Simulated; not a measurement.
## One elementary step

Start structure (C5H13Al, closed shell), relaxed at PBE0-D4/def2-TZVP:

```
19
angstrom
Al -0.1588 0.5690 -0.0083
C 1.4306 1.3194 0.8878
C -0.3136 0.7535 -1.9636
C -1.8105 0.4189 1.0598
C -0.1217 -2.0462 0.0434
C 1.1614 -1.6892 -0.0168
H 2.3614 1.1677 0.3334
H 1.2985 2.4040 0.9869
H 1.5741 0.9301 1.9005
H -1.0768 0.1001 -2.3986
H -0.6059 1.7795 -2.2178
H 0.6270 0.5627 -2.4904
H -2.2471 1.4188 1.1747
H -1.6326 0.0396 2.0708
H -2.5794 -0.2059 0.5961
H -0.5997 -2.2933 0.9840
H -0.7294 -2.1286 -0.8513
H 1.6443 -1.4683 -0.9627
H 1.7782 -1.6318 0.8723
```

The step: C₃H₉Al ([CH3][Al]([CH3])[CH3]) + C₂H₄ (C=C) → C₅H₁₃Al ([CH3][CH2][CH2][Al]([CH3])[CH3]); bonds formed: Al1–C5, C2–C6; bonds broken: Al1–C2. Program: an electronic-structure code. Basis: def2-TZVPP and def2-QZVPP. Cores are frozen in the correlated methods. Extrapolation: Hartree–Fock as exp(−7.88 √X), correlation as X^−2.97. Energies below are by CCSD(T) at an estimated basis limit (MP2 extrapolated from triple and quadruple zeta, plus CCSD(T) − MP2 in triple zeta).

Problem. What are the electronic barrier and the energy of the step, from the start structure to the end structure? (To be estimated.)

Solution. Computed: Barrier 1.124 eV; step energy -0.583 eV (downhill); reverse barrier, their difference, 1.707 eV. Barrier and step energy count from the start structure, the reverse barrier from the end structure.

The saddle point: One imaginary mode of 460i cm⁻¹.
```tsv
pair	start (Å)	saddle (Å)	end (Å)
Al1–C5	2.62	2.05	1.97
C2–C6	3.15	2.12	1.52
Al1–C2	1.97	2.16	3.43
```

Zero-point energy (harmonic, PBE0-D4): ZPE is 4.348 eV at the start and 4.388 eV at the saddle, so the barrier goes from 1.124 to 1.164 eV.

T1 diagnostic: at most 0.013.

Labels in which every atom is bracketed show which atoms are joined, not bond orders.

For scale, one of the runs: CCSD(T)/def2-TZVPP, 379 basis functions, launched by `dft run in.yaml --threads 4 --pin off --events-out ev --progress --plain --max-ram 46080MiB --backend cuda --devices 0, --max-vram 37GiB`. Hardware: 4 CPU threads of an AMD EPYC 7R13 and a share of one NVIDIA H100, shared host. Wall time 8.5 s; peak host memory 0.9 GiB.
